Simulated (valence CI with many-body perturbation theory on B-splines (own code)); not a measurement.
# At54+: calculated level list

Level of theory: configuration interaction combined with many-body perturbation theory (CI+MBPT): three valence electrons over a frozen Dirac-Fock core [Ar] 3d10, a basis of 11 s, 11 p, 10 d, 8 f, 5 g, 2 h functions for each j, with the one-electron correlation potential Σ1, the two-electron term Σ2, the three-electron term Σ3, Breit, model QED; selected CI, second order for the rest, scaled by the run's own slope (own B-spline code, finite nucleus).

No measured spectrum was set against this ion. As an estimate, large intervals hold to a few tenths of a per cent, small ones and those within an open d or f shell to about a per cent.

Levels 136 to 173 of 173, with energies above the lowest level, (4s^2 4p1/2) J=1/2. "Leading %" is the weight of the configuration and term that name the level; weights of strongly mixed levels are sums over their largest components and can fall short. In the jj column 3d3/2^4 stands for four electrons in 3d with j = 3/2. Lifetimes count E1, E2, E3, M1 and M2 decay at the calculated energies, and are blank where another channel may lead or the interval is too uncertain; long ones can be off by a factor of two.

```
No.  Configuration  Term     J  E (eV)  Leading %      g   Second component  Lifetime                Leading jj
136         4p2 4d    2P   3/2  1130.8         43  1.186     27 % 4p2 4d 2D    250 fs      4p3/2^2 4d5/2 (94 %)
137         4p2 4f   2P°   3/2  1132.2         40  1.214    25 % 4p2 4f 2D°    809 fs  4p1/2 4p3/2 4f7/2 (72 %)
138         4p2 4f   2F°   5/2  1133.3         35  1.039    22 % 4p2 4f 2D°    663 fs  4p1/2 4p3/2 4f7/2 (77 %)
139         4p2 4d    2D   5/2  1135.3         51  1.156     19 % 4p2 4d 2F    231 fs      4p3/2^2 4d5/2 (92 %)
140         4p 4d2   2H°   9/2  1148.4         23  1.080    18 % 4p 4d2 4G°    761 fs      4p1/2 4d5/2^2 (67 %)
141         4p 4d2   2F°   5/2  1149.3         34  1.034    14 % 4p 4d2 4D°    815 fs      4p1/2 4d5/2^2 (77 %)
142         4p 4d2   2P°   3/2  1149.6         20  1.217    20 % 4p 4d2 2D°    743 fs      4p1/2 4d5/2^2 (75 %)
143         4p 4d2   2F°   7/2  1150.3         19  1.154    18 % 4p 4d2 4D°    537 fs      4p1/2 4d5/2^2 (62 %)
144         4p 4d2   2P°   1/2  1157.5         70  0.658    20 % 4p 4d2 4D°    889 fs      4p1/2 4d5/2^2 (96 %)
145       4s 4d 4f   4H°   7/2  1166.1         86  0.694  11 % 4s 4d 4f 2G°    458 fs     4s 4d3/2 4f5/2 (99 %)
146       4s 4d 4f   4H°   9/2  1172.5         56  0.983  22 % 4s 4d 4f 2H°    398 fs     4s 4d3/2 4f5/2 (89 %)
147       4s 4d 4f   4F°   3/2  1172.8         68  0.554  24 % 4s 4d 4f 2D°    346 fs     4s 4d3/2 4f5/2 (95 %)
148       4s 4d 4f   4F°   5/2  1174.2         43  1.015  22 % 4s 4d 4f 2D°    353 fs     4s 4d3/2 4f5/2 (92 %)
149       4s 4d 4f   4G°   7/2  1182.0         46  1.039  24 % 4s 4d 4f 4F°    337 fs     4s 4d3/2 4f5/2 (67 %)
150       4s 4d 4f   4G°   5/2  1182.6         68  0.701  18 % 4s 4d 4f 2F°    297 fs     4s 4d3/2 4f5/2 (95 %)
151       4s 4d 4f   2G°   9/2  1185.7         28  1.154  28 % 4s 4d 4f 4F°    390 fs     4s 4d3/2 4f7/2 (93 %)
152       4s 4d 4f   2G°   7/2  1186.2         43  1.043  19 % 4s 4d 4f 4F°    400 fs     4s 4d3/2 4f7/2 (70 %)
153       4s 4d 4f   4D°   3/2  1189.1         32  1.306  26 % 4s 4d 4f 4P°    328 fs     4s 4d3/2 4f5/2 (91 %)
154       4s 4d 4f   4H°  11/2  1190.1         70  1.132  17 % 4s 4d 4f 2H°    456 fs     4s 4d3/2 4f7/2 (82 %)
155       4s 4d 4f   4P°   5/2  1190.6         30  1.277  23 % 4s 4d 4f 4D°    379 fs     4s 4d3/2 4f7/2 (92 %)
156       4s 4d 4f   4D°   1/2  1191.1         60  0.441  29 % 4s 4d 4f 2P°    303 fs     4s 4d3/2 4f5/2 (92 %)
157       4s 4d 4f   4D°   7/2  1192.9         24  1.142  24 % 4s 4d 4f 2F°    334 fs     4s 4d3/2 4f7/2 (87 %)
158       4s 4d 4f   2H°   9/2  1194.8         62  0.973  16 % 4s 4d 4f 4H°    426 fs     4s 4d3/2 4f7/2 (82 %)
159       4s 4d 4f   2F°   5/2  1198.0         34  1.175  28 % 4s 4d 4f 4P°    327 fs     4s 4d3/2 4f7/2 (89 %)
160       4s 4d 4f   2D°   3/2  1200.9         36  1.061  35 % 4s 4d 4f 2P°    328 fs     4s 4d3/2 4f7/2 (84 %)
161       4s 4d 4f   4G°   9/2  1216.7         54  1.121  30 % 4s 4d 4f 2G°    924 fs     4s 4d5/2 4f5/2 (93 %)
162       4s 4d 4f   4G°   7/2  1218.2         30  1.165  27 % 4s 4d 4f 4F°    816 fs     4s 4d5/2 4f5/2 (93 %)
163       4s 4d 4f   4D°   5/2  1219.5         44  1.177  23 % 4s 4d 4f 4F°    809 fs     4s 4d5/2 4f5/2 (94 %)
164       4s 4d 4f   4H°  13/2  1220.8        100  1.225                      1.85 ps    4s 4d5/2 4f7/2 (100 %)
165       4s 4d 4f   4D°   3/2  1222.7         45  1.151  22 % 4s 4d 4f 4P°    760 fs     4s 4d5/2 4f5/2 (93 %)
166       4s 4d 4f   4G°  11/2  1223.0         54  1.193  25 % 4s 4d 4f 2H°    904 fs     4s 4d5/2 4f5/2 (64 %)
167       4s 4d 4f   4F°   9/2  1224.9         60  1.238  29 % 4s 4d 4f 2G°   1.13 ps     4s 4d5/2 4f7/2 (97 %)
168       4s 4d 4f   4P°   1/2  1225.0         83  2.228  16 % 4s 4d 4f 4D°    829 fs     4s 4d5/2 4f5/2 (99 %)
169       4s 4d 4f   2G°   7/2  1225.2         63  0.966  10 % 4s 4d 4f 4D°    806 fs     4s 4d5/2 4f5/2 (71 %)
170       4s 4d 4f   2F°   5/2  1228.6         56  0.930  26 % 4s 4d 4f 2D°    872 fs     4s 4d5/2 4f5/2 (86 %)
171       4s 4d 4f   2D°   3/2  1229.7         52  1.086  33 % 4s 4d 4f 4P°    852 fs     4s 4d5/2 4f5/2 (72 %)
172       4s 4d 4f   2F°   7/2  1232.3         64  1.098  16 % 4s 4d 4f 2G°   1.10 ps     4s 4d5/2 4f7/2 (76 %)
173       4s 4d 4f   2H°  11/2  1232.8         85  1.097   8 % 4s 4d 4f 4H°   1.62 ps     4s 4d5/2 4f7/2 (87 %)
```

The run behind this took 76 s of wall time on one thread of Arm Neoverse V2. The host was shared, so the time is rough.
